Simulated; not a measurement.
Input (CCSD(T)/aug-cc-pVDZ):

Input:
```yaml
crystal:
  periodic: [false, false, false]
  atoms:
    - {symbol: B, position_ang: [0.87904249, 0.00241019, 0.00169960]}
    - {symbol: B, position_ang: [-0.87904249, -0.00241019, -0.00169960]}
    - {symbol: H, position_ang: [-0.00266327, 0.97413916, -0.00396112]}
    - {symbol: H, position_ang: [1.45447647, 0.00820186, 1.03912348]}
    - {symbol: H, position_ang: [1.45850688, -0.00021494, -1.03349131]}
    - {symbol: H, position_ang: [0.00266327, -0.97413916, 0.00396112]}
    - {symbol: H, position_ang: [-1.45850688, 0.00021494, 1.03349131]}
    - {symbol: H, position_ang: [-1.45447647, -0.00820186, -1.03912348]}
basis:
  gaussian:
    orbitals: aug-cc-pVDZ
magnetization: {spin_polarized: false}
correlation: {method: ccsd_t, electrons: outside_noble_gas}
output: {forces: true}
```

End of the output:

```
mean field evaluation 2: about -1435.7576 eV, gradient 1.9e1 eV
mean field evaluation 4: about -1437.2099 eV, gradient 1.2e0 eV
mean field evaluation 8: about -1437.2177 eV, gradient 9.0e-5 eV
mean field evaluation 16: about -1437.2177 eV, gradient 4.9e-7 eV
mean field -1437.21765064 eV, -52.8167744801 hartree, gradient 4.9e-7 eV, S^2 0.000000; 0 other end points of the search recorded, 0 dependent functions left out
2 core orbitals not correlated
reference -1437.21765064 eV, -52.8167744801 hartree; 6, 6 occupied and 92, 92 virtual orbitals, 958 factors
densities: 0.61 GiB planned
second order -6.07105600 eV of doubles, -0.00000000 eV of singles
coupled cluster: 0.44 GiB planned
cycle   1  -6.93194654 eV  change   -8.6e-1 eV  update   6.1e-2
cycle   2  -7.20211870 eV  change   -2.7e-1 eV  update   1.8e-2
cycle   3  -7.21302957 eV  change   -1.1e-2 eV  update   3.7e-3
cycle   4  -7.21190223 eV  change    1.1e-3 eV  update   1.1e-3
cycle   5  -7.21158418 eV  change    3.2e-4 eV  update   3.0e-4
cycle   6  -7.21157796 eV  change    6.2e-6 eV  update   8.7e-5
cycle   7  -7.21158886 eV  change   -1.1e-5 eV  update   2.2e-5
cycle   8  -7.21159071 eV  change   -1.9e-6 eV  update   6.8e-6
perturbative correction -0.18786711 eV, -0.0069039891 hartree
the calculation of the forces begins
Total energy: -1444.61710847 eV, -53.0886995397 hartree
Atom 0 at     0.879042     0.002410     0.001700 Å, force     0.244807     0.000671     0.000473 eV/Å
Atom 1 at    -0.879042    -0.002410    -0.001700 Å, force    -0.244807    -0.000671    -0.000473 eV/Å
Atom 2 at    -0.002663     0.974139    -0.003961 Å, force    -0.000686     0.250805    -0.001020 eV/Å
Atom 3 at     1.454476     0.008202     1.039123 Å, force     0.187868     0.002040     0.375428 eV/Å
Atom 4 at     1.458507    -0.000215    -1.033491 Å, force     0.189327    -0.001006    -0.374698 eV/Å
Atom 5 at     0.002663    -0.974139     0.003961 Å, force     0.000686    -0.250805     0.001020 eV/Å
Atom 6 at    -1.458507     0.000215     1.033491 Å, force    -0.189327     0.001006     0.374698 eV/Å
Atom 7 at    -1.454476    -0.008202    -1.039123 Å, force    -0.187868    -0.002040    -0.375428 eV/Å
Dipole moment:     0.000000    -0.000000     0.000000 e Å
```
